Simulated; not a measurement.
Values are calculated unless marked as measured or tabulated.
Cn, configuration [Rn] 5f14 6d9 7s2 6f1 (a chosen configuration; the ground configuration is not known). Code: a radial shooting solver on a logarithmic mesh with Libxc functionals. Model: scalar-relativistic Kohn-Sham, AM05, spin-unpolarised, spherical densities, finite nucleus; Fermi nuclear charge, rms radius 6.07 fm (estimated from 0.836 A^(1/3) + 0.57 fm).

Unscreened Slater integrals over Kohn-Sham orbitals (cm^-1).

\begin{tabular}{lr}
integral & value \\ \hline
F0(6f,6f) & 11454 \\
F2(6f,6f) & 6931.3 \\
F4(6f,6f) & 4813.1 \\
F6(6f,6f) & 3635.4 \\
F0(6f,7s) & 13717 \\
G3(6f,7s) & 8.6835 \\
F0(6f,6d) & 13718 \\
F2(6f,6d) & 240.97 \\
F4(6f,6d) & 14.789 \\
G1(6f,6d) & 5.0942 \\
G3(6f,6d) & 2.8983 \\
G5(6f,6d) & 1.9812 \\
F0(6f,6p) & 13718 \\
F2(6f,6p) & 113.04 \\
G2(6f,6p) & 0.50716 \\
G4(6f,6p) & 0.34839 \\
F0(7s,7s) & 85861 \\
F0(7s,6d) & 96729 \\
G2(7s,6d) & 33978 \\
F0(7s,6p) & 104210 \\
G1(7s,6p) & 12070 \\
F0(6d,6d) & 118510 \\
F2(6d,6d) & 62751 \\
F4(6d,6d) & 41962 \\
F0(6d,6p) & 136650 \\
F2(6d,6p) & 66692 \\
G1(6d,6p) & 74544 \\
G3(6d,6p) & 46974 \\
F0(6p,6p) & 169790 \\
F2(6p,6p) & 93033 \\
\end{tabular}

Derived for the open shells (J is the average intra-shell exchange parameter used in DFT+U). 6d: Racah B = F2/49 - 5 F4/441 = 804.9 cm^-1, C = 35 F4/441 = 3330 cm^-1, C/B = 4.14, F4/F2 = 0.669, J = (F2 + F4)/14 = 7479 cm^-1. 6f: F4/F2 = 0.694, F6/F2 = 0.524, J = (286 F2 + 195 F4 + 250 F6)/6435 = 595.1 cm^-1.

The run behind this took 0.69 s of wall time on one thread (processor not recorded).
